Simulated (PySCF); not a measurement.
# Exact mass, isotope pattern and composition

Species: `C=C[C@@H]1[C@@H](C)P1c1ccoc1`.

All values are calculated from tables of isotopes.

Q: Find the molar and monoisotopic masses of C9H11OP.

A: For C9H11OP, with standard atomic weights, 9 × 12.011 + 1 × 30.974 + 1 × 15.999 + 11 × 1.008 = 166.160 g/mol. From the most abundant isotopes (12C, 31P, 16O, 1H), 9 × 12.000000 + 1 × 30.973762 + 1 × 15.994915 + 11 × 1.007825 = 166.0548 u.

Q: What cluster does the molecular ion M+• show when like nominal masses merge?

A: 
```csv
nominal mass,m/z (centroid),relative intensity
166,166.0542,100.0
167,167.0576,9.9
168,168.0602,0.6
```

Cut off at 0.1 %. One electron mass, 0.00055 u, is taken off.

Q: Count the protons, neutrons and electrons of the monoisotopic species, and give its exact less its nominal mass.

A: 88 protons, 78 neutrons and 88 electrons; 166.0548 − 166 = +0.0548 u.

Q: Elemental analysis, calculated?

A: C 65.06 %, P 18.64 %, O 9.63 %, H 6.67 %.

Q: Which m/z would the protonated, sodiated and deprotonated molecule have?

A: [M+H]+ 167.0620, [M+Na]+ 189.0440, [M−H]− 165.0475, for the monoisotopic species (arithmetic only; whether such ions form is another matter).

Q: What share of all molecules is the monoisotopic species?

A: 0.9893^9 × 1 × 0.99757 × 0.999885^11 = 90.44 %.

Q: List the species in which a single atom is changed from its most abundant isotope.

A: Intensity in % of the monoisotopic species:

| isotope | mass shift (u) | m/z | intensity (%) |
| --- | --- | --- | --- |
| 13C | +1.00335 | 167.0576 | 9.73 |
| 17O | +1.00422 | 167.0584 | 0.04 |
| 2H | +1.00628 | 167.0605 | 0.13 |
| 18O | +2.00425 | 168.0584 | 0.21 |

Species under 0.02 % are left out.

The PBE0/pcSseg-1 NMR shielding run behind this (22 atoms in its input) took 64 s (wall time) on one thread (processor not recorded).
